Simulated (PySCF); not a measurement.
Species: C6H3BrF2.
Cartesian coordinates in Å at the GFN2-xTB level; atoms count from 1:
```xyz
12
C6H3BrF2 angstrom
F     -1.0397    2.4846   -0.0589
C      0.1623    1.9224   -0.1671
C      0.3753    0.6178   -0.0949
C      1.5766   -0.2183   -0.1842
F      2.8456    0.1104   -0.3680
C      0.9159   -1.3823   -0.0150
C     -0.3709   -0.6667    0.0941
C     -1.6189   -1.0669    0.2822
Br    -3.1119    0.0766    0.3872
H      0.9488    2.6493   -0.3200
H      1.1874   -2.4168    0.0270
H     -1.8692   -2.1107    0.3913
```

The closed-shell SCF was solved with PySCF and density fitting under several settings on one GFN2-xTB geometry (grid level 2 and gas phase unless stated).

```json
{"settings": "PBE0/pcSseg-1", "basis functions": "192", "SCF cycles": "12", "E (Eh)": "-3003.0914", "HOMO (eV)": "-6.74", "LUMO (eV)": "-1.17", "dipole (D)": "1.93"}
{"settings": "PBE0/def2-SVPD", "basis functions": "231", "SCF cycles": "12", "E (Eh)": "-3002.8071", "HOMO (eV)": "-6.80", "LUMO (eV)": "-1.27", "dipole (D)": "2.03"}
{"settings": "HCTH407/pcSseg-1, IEF-PCM cyclohexane", "basis functions": "192", "SCF cycles": "14", "E (Eh)": "-3005.1791", "HOMO (eV)": "-5.73", "LUMO (eV)": "-2.04", "dipole (D)": "2.03"}
{"settings": "B3LYP/pcSseg-1", "basis functions": "192", "SCF cycles": "12", "E (Eh)": "-3003.8876", "HOMO (eV)": "-6.49", "LUMO (eV)": "-1.35", "dipole (D)": "1.86"}
```

**Question.** Estimate the rows for these settings: (1) PBE/def2-SVP; (2) mPW1PW91/pcSseg-0, level shift 0.2 Eh.

**Answer.** 
```tsv
settings	basis functions	SCF cycles	E (Eh)	HOMO (eV)	LUMO (eV)	dipole (D)
PBE/def2-SVP	159	15	-3002.6832	-5.49	-1.87	1.69
mPW1PW91/pcSseg-0, level shift 0.2 Eh	103	13	-3000.3995	-6.90	-1.33	1.89
```

**Question.** Over all rows, what range does the HOMO–LUMO gap span?

**Answer.** From 3.62 eV to 5.57 eV.

**Question.** Compare two rows with the functional PBE0: PBE0/pcSseg-1 and PBE0/def2-SVPD. Which energy is lower, and by how much?

**Answer.** PBE0/pcSseg-1 (192 functions) lies 0.2843 Eh or 178 kcal/mol below PBE0/def2-SVPD (231 functions). The smaller set gives the lower energy; the two sets aren't nested, so the variational bound doesn't order them by size.

Cycle counts include a coarse-grid stage where the run had one. Geometry: GFN2-xTB; no vibrations or thermal averaging.

Wall-clock times with 12 atoms in the input: TDDFT mPW1PW91/pcSseg-0, 25 s; HCTH407/pcSseg-1 NMR shielding, 39 s; TDDFT B3LYP/pcSseg-1, 40 s; PBE/def2-SVP indirect spin-spin coupling, 45 s; TDDFT PBE0/def2-SVPD, 72 s; PBE0/pcSseg-1 NMR shielding, 74 s. They ran on one thread of AMD EPYC 7R43 or Arm Neoverse N1. This isn't a like-for-like benchmark. The hosts were shared with other jobs.
